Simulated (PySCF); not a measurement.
Species: CH7GeNS.
SMILES: `N[CH2][GeH2][SH]`

Torsions of this conformer, `[NH2:1][CH2:2][GeH2:3][SH:4]`: N1–C2–Ge3–S4 -43°, H–N1–C2–Ge3 165°, H–N1–C2–Ge3 -75°, H–S4–Ge3–C2 22°.

The closed-shell ground state was solved at several levels (PySCF, density fitting, gas phase). Geometry: PBE0-D3(BJ)/def2-SVP, one conformer, isolated molecule. The calculation is non-relativistic and has no spin–orbit coupling, an omission that weighs most on germanium.

| level | basis functions | HOMO (eV) | LUMO (eV) | gap (eV) | dipole (D) |
| --- | --- | --- | --- | --- | --- |
| CAM-B3LYP/def2-SVPD | 161 | -8.15 | 0.84 | 8.99 | 3.54 |
| PBE0/pcSseg-2 | 276 | -6.83 | 0.18 | 7.01 | 3.57 |

**Question.** What might PBE0/pcSseg-1 (134 basis functions) give for the same quantities?

**Answer.** HOMO -6.80 eV, LUMO 0.52 eV, gap 7.32 eV, dipole 3.84 D.

**Question.** Over all these levels, which gives the widest orbital gap and which the narrowest?

**Answer.** CAM-B3LYP/def2-SVPD (range-separated hybrid) has the widest, 8.99 eV, and PBE0/pcSseg-2 (global hybrid, 25 % exact exchange) the narrowest, 7.01 eV. Functional and basis both differ between the two, so the spread mixes both effects.

**Question.** How far do the dipole and the HOMO energy spread over the levels?

**Answer.** The dipole runs from 3.54 to 3.84 D (mean 3.65 D) and the HOMO from -8.15 to -6.80 eV.

Wall times with 11 atoms in the input: PBE0/pcSseg-1 NMR shielding, 10 s; PBE0/pcSseg-2 NMR shielding, 30 s; TDDFT CAM-B3LYP/def2-SVPD, 78 s. They ran on one thread (processor not recorded). This isn't a like-for-like benchmark.
